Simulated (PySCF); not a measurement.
**Frontier levels across methods**

C2H10Si4.
Structure used (PBE0-D3(BJ)/def2-SVP), in Å, numbered top down from 1:
```xyz
16
C2H10Si4 angstrom
C      2.6335    0.6132   -1.4207
C      2.2166    0.5408   -0.2791
Si     1.4957    0.3578    1.3990
Si    -0.0420   -1.4120    1.2733
Si    -1.2482   -1.0860   -0.7103
Si    -1.9794    1.1413   -0.7658
H      3.0111    0.6858   -2.4253
H      2.5850    0.1217    2.3927
H      0.7768    1.6187    1.7560
H     -0.9622   -1.3655    2.4543
H      0.6737   -2.7265    1.2743
H     -2.4175   -2.0187   -0.7855
H     -0.3493   -1.3535   -1.8760
H     -2.7965    1.4290    0.4541
H     -0.7936    2.0516   -0.7734
H     -2.8108    1.4122   -1.9788
```

Basis pcSseg-1 throughout (PySCF), one geometry. Geometry: PBE0-D3(BJ)/def2-SVP, one conformer, isolated molecule.

How do the orbital energies, the gap and the dipole change with the method?

```csv
method,kind,HOMO (eV),LUMO (eV),gap (eV),μ (D),SCF cycles
BLYP,GGA,-6.52,-1.13,5.39,0.46,14
B97-D,GGA,-6.65,-1.19,5.45,0.47,14
OPBE,GGA,-6.68,-1.22,5.46,0.47,15
PBE,GGA,-6.70,-1.32,5.38,0.46,14
KT3,GGA,-6.71,-1.27,5.44,0.45,14
KT2,GGA,-6.72,-1.37,5.35,0.45,14
BP86,GGA,-6.80,-1.42,5.38,0.46,13
LDA,LDA,-6.82,-1.50,5.32,0.43,14
B97-2,global hybrid,-7.55,-0.50,7.06,0.49,13
B3LYP,global hybrid,-7.56,-0.62,6.94,0.48,13
PBE0,global hybrid,-7.79,-0.49,7.30,0.50,12
mPW1PW91,global hybrid,-7.81,-0.49,7.32,0.49,12
BHandHLYP,global hybrid,-8.72,0.51,9.23,0.52,12
CAM-B3LYP,range-separated hybrid,-9.00,0.65,9.65,0.49,12
wB97X-D,range-separated hybrid,-9.55,1.23,10.79,0.51,12
HF,Hartree–Fock,-10.18,2.82,13.00,0.63,10
LC-wPBE,range-separated hybrid,-10.32,1.64,11.96,0.51,13
```

The HOMO spans 3.79 eV, from BLYP down to LC-wPBE, and the gap runs from 5.32 eV (LDA) to 13.00 eV (HF). Over the methods BLYP (0 %), B97-D (0 %), OPBE (0 %), PBE (0 %), KT3 (0 %), KT2 (0 %), BP86 (0 %), LDA (0 %), B97-2 (21 %), B3LYP (20 %), PBE0 (25 %), mPW1PW91 (25 %), BHandHLYP (50 %), HF (100 %), a straight line through the gap against the share of exact exchange rises by 0.76 eV for each 10 % (correlation coefficient 1.000). The dipole ranges from 0.43 D (LDA) to 0.63 D (HF). This basis has no diffuse functions.

The vertical ΔSCF ionisation energy at PBE0/def2-SVPD is 9.33 eV; −ε(HOMO) comes closest to it with wB97X-D (9.55 eV).

Run times: 18 timed runs behind this (inputs of 16 atoms) took 12 s to 4.4 min of wall time each (median 31 s), on one thread of Intel Xeon Platinum 8259CL (where recorded). Among them: HF/pcSseg-1 NMR shielding, 12 s; LDA/pcSseg-1 NMR shielding, 26 s; BLYP/pcSseg-1 NMR shielding, 31 s; OPBE/pcSseg-1 NMR shielding, 32 s; KT3/pcSseg-1 NMR shielding, 46 s; TDDFT PBE0/def2-SVPD, 4.4 min. This isn't a like-for-like benchmark. Some hosts were shared with other jobs.
